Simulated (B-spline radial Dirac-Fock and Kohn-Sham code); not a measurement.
Hs⁷⁺: L2-M45M45 lines in intermediate coupling

System: hassium as Hs⁷⁺ in the configuration 1s2 2s2 2p6 3s2 3p6 3d10 4s2 4p6 4d10 4f14 5s2 5p6 5d10 5f14 6s2 6p6 6d1 (predicted ground configuration).

These are calculated numbers from a radial B-spline solver; the model is ΔSCF Dirac-Fock with Breit, self-energy and vacuum polarisation, finite nucleus, configuration average. The two-hole levels come from diagonalising the Coulomb interaction among the jj configurations; intensities are independent-particle Coulomb rates. Kinetic energies are from the vacuum level. Correlation energy is missing from these numbers. Open outer shells are spectators and are not coupled to the holes.

```tsv
kinetic energy (eV)	J	leading jj holes (weight)	leading LS term (weight)	intensity (%)
21534.4	0	M4M4 (1.00)	³P0 (0.57)	1.4
21571.3	2	M4M4 (1.00)	³F2 (0.65)	18.5
21932.2	4	M4M5 (1.00)	¹G4 (0.82)	67.3
21933.2	1	M4M5 (1.00)	³P1 (1.00)	0.9
21940.3	2	M4M5 (1.00)	³P2 (0.51)	1.2
21955.5	3	M4M5 (1.00)	³F3 (1.00)	8.3
22281.1	0	M5M5 (1.00)	¹S0 (0.57)	0.1
22313.0	2	M5M5 (1.00)	¹D2 (0.48)	1.5
22326.0	4	M5M5 (1.00)	³F4 (0.82)	0.8
```

The strongest line, by its leading LS label ¹G4, lies at 21932.2 eV. The mean weight of the leading component is 1.00 in jj and 0.71 in LS coupling, so jj labels describe these levels better.

Run: 70 s of CPU time on 1 thread of AMD EPYC 7R43 64-Core Processor (shared host), peak memory 0.64 GiB.
